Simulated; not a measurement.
Reactions of CH9GeNSi (`[SiH3]N[CH2][GeH3]`).

Calculated with an electronic-structure code (gas phase, PBE0-D4/def2-TZVP geometries, no zero-point term in ΔE). CBS: MP2 limit from def2 TZ/QZ plus the TZ coupled-cluster correction, frozen cores. This one scheme is used for every species. DFT in def2-TZVPP. For Ge outer-core shells are correlated without core-valence functions, which leaves a few kJ/mol of doubt a bond. Scalar relativity is left out up to krypton. One conformer a species, not always the lowest.

| reaction | CCSD(T)/CBS(def2) (kJ/mol) |
| --- | --- |
| `[SiH3]N[CH2][GeH3]` + `NCS` → `NCS[SiH3]` + `N[CH2][GeH3]` | -10 |
| `[SiH3]N[CH2][GeH3]` + `B[SiH2]F` → `F[SiH2][GeH3]` + `BCN[SiH3]` | -56 |
| `[SiH3]N[CH2][GeH3]` + CH₃OH → `OCCN[SiH3]` + GeH₄ | -5 |
| `[SiH3]N[CH2][GeH3]` + `CN[SiH2]F` → `CN([SiH3])[SiH2]F` + `N[CH2][GeH3]` | ? |
| `[SiH3]N[CH2][GeH3]` + `C[N](C)[GeH3]` → `C[N]([SiH3])[GeH3]` + `CN[CH2][GeH3]` | -12 |
| `[SiH3]N[CH2][GeH3]` + `[SiH3][SiH2]S` → `[SiH3][SiH2][S][GeH3]` + `CN[SiH3]` | ? |
| `[SiH3]N[CH2][GeH3]` + `C[C]1=[CH][GeH2]1` → `[SiH3][C]1=[CH][GeH2]1` + `CN[CH2][GeH3]` | 65 |
| `[SiH3]N[CH2][GeH3]` + `CC(O)=S` → `CC(=S)[O][GeH3]` + `CN[SiH3]` | -18 |
| `[SiH3]N[CH2][GeH3]` + `O[SiH]([SiH3])S` → `O[Si]([SiH3])([SiH3])S` + `N[CH2][GeH3]` | 40 |
| `[SiH3]N[CH2][GeH3]` + `C=N` → `C=NCN[SiH3]` + GeH₄ | ? |

Task: Fill in the missing values. (An estimate is asked.)

Result: the program gave: `[SiH3]N[CH2][GeH3]` + `CN[SiH2]F` → `CN([SiH3])[SiH2]F` + `N[CH2][GeH3]`: -5.9 kJ/mol; `[SiH3]N[CH2][GeH3]` + `[SiH3][SiH2]S` → `[SiH3][SiH2][S][GeH3]` + `CN[SiH3]`: -73.2 kJ/mol; `[SiH3]N[CH2][GeH3]` + `C=N` → `C=NCN[SiH3]` + GeH₄: +13.1 kJ/mol.

Largest T1 diagnostic: 0.017, for `CC(O)=S`.

Wall times of runs on species here (5 to 14 atoms): PBE0-D4/def2-TZVPP single point (26 runs), 0.7 to 20 s each; PBE0-D4/def2-TZVP vibrational analysis (19 runs), 11 s to 9.5 min each. They ran on 2 to 4 threads of various AMD EPYC, Arm Neoverse and Intel Xeon processors (where recorded). Some hosts were shared with other jobs. The program was a development build.
